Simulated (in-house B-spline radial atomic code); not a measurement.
A calculation on Rn LXXVIII (Rn77+): its settings, and results tabulated from the run. All numbers are computed (scalar-relativistic (X2C) OLYP, spin-polarised, spherical fractional occupations; Fermi nucleus of rms radius 5.6915 fm) with a radial B-spline atomic code at the basis-set limit, not measured.

Command:
```bash
python run_scf.py task.json out
```
Settings (nuclear radius in fm, mass in u):
```
Z                86
configuration    [He] 2s2 2p5
hamiltonian      x2c
method           optx,lyp
spin_polarised   True
nucleus          fermi
rms_radius       5.6915
atomic_mass      222.01758
speed_of_light   137.035999084
```

Output (hartree, bohr):
```
 radial grid: 50 intervals, B-splines of order 8, outer radius 0.5148 bohr

 iter        energy (Eh)    residual
    1      -14653.931784    8.74e+00
    2      -14673.251969    3.42e-01
    3      -14673.277075    1.64e-01
    4      -14673.282835    7.84e-02
    5      -14673.284546    3.36e-03
    6      -14673.284549    5.05e-06
    7      -14673.284549    5.77e-08

 total energy                    -14673.28455
 kinetic                           18414.8492
 electron-nucleus                 -33765.7813
 Hartree                             838.6214
 exchange-correlation               -160.9738

 orbital      occ     eigenvalue          <r>       <r^2>       <1/r>       r_max
 1s up      1.000     -3907.9271    0.0141252 0.000284967     124.003     0.00808
 1s down    1.000     -3907.2303    0.0141214 0.000284819     124.032    0.008079
 2s up      1.000      -933.9093    0.0610867  0.00447797     30.0573     0.05264
 2s down    1.000      -932.7909    0.0611162  0.00448229     30.0331     0.05265
 2p up      3.000      -840.4807    0.0558085  0.00381149     23.1256     0.04343
 2p down    2.000      -839.1016    0.0558529  0.00381788     23.1101     0.04346
```

Run time, properties included: 0.09 s on 1 thread of Intel(R) Xeon(R) 6975P-C (shared host).

One-electron X2C: radii and densities carry no picture-change correction, so inner-shell <1/r> comes out high (for 1s by about 2 % at Z = 33, 5 % at 54, 10 % at 75, 30 % at 118) and <r> low.
